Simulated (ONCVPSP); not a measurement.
**How hard is this K ONCV potential?**

| Item | Value |
| --- | --- |
| Element | K (Z = 19) |
| Generator | ONCVPSP 4.0.1 |
| Type | optimised norm-conserving Vanderbilt (ONCV) |
| Functional | PBE |
| Relativity | scalar-relativistic |
| Frozen core | [Ne] |
| Valence charge | 9 |
| Reference configuration | 3s2 3p6 (charge +1) |
| Partial waves | 3s: rc 1.70 bohr, ncon 4, nbas 9, qcut 7.5 1/bohr, 1 projector; 3p: rc 1.60 bohr, ncon 4, nbas 9, qcut 9.1 1/bohr, 2 projectors, debl 3.5 Ha; d scattering state at 0.04 Ha: rc 1.70 bohr, ncon 3, nbas 8, qcut 6.6 1/bohr, 2 projectors, debl 2.3 Ha |
| Local potential | polynomial inside 1.05 bohr (lpopt 5, dvloc0 6 Ha) |
| Core correction | Teter function, fcfact 4.5, rcfact 1.35 |

In the d channel the program set the typed energies aside and used 0.050, 2.350 Ha.

**Question.** For each optimised wave give the share of its norm inside rc, the residual kinetic energy above qcut (Ha) and the cutoffs (Ha) for errors of 10, 1, 0.1 and 0.01 mHa per electron.

**Answer.**

```json
{"wave": "3s", "norm inside rc": "0.831", "residual KE": "5.3e-07", "10 mHa": "13.1", "1 mHa": "18.1", "0.1 mHa": "21.6", "0.01 mHa": "24.6"}
{"wave": "3p", "norm inside rc": "0.675", "residual KE": "2.1e-08", "10 mHa": "8.5", "1 mHa": "12.0", "0.1 mHa": "25.3", "0.01 mHa": "31.1"}
{"wave": "p projector 2", "norm inside rc": "0.097", "residual KE": "2.1e-07", "10 mHa": "9.5", "1 mHa": "13.3", "0.1 mHa": "28.9", "0.01 mHa": "34.4"}
{"wave": "d projector 1", "norm inside rc": "0.125", "residual KE": "7.0e-05", "10 mHa": "12.9", "1 mHa": "17.4", "0.1 mHa": "21.1", "0.01 mHa": "83.5"}
{"wave": "d projector 2", "norm inside rc": "0.130", "residual KE": "3.6e-03", "10 mHa": "19.6", "1 mHa": "33.0", "0.1 mHa": "106.5", "0.01 mHa": "166.9"}
```

The occupied waves need 18 Ha and 25 Ha for 1 and 0.1 mHa.

Cost: the ONCVPSP run behind this took 3 s (wall time) on one thread (processor not recorded).
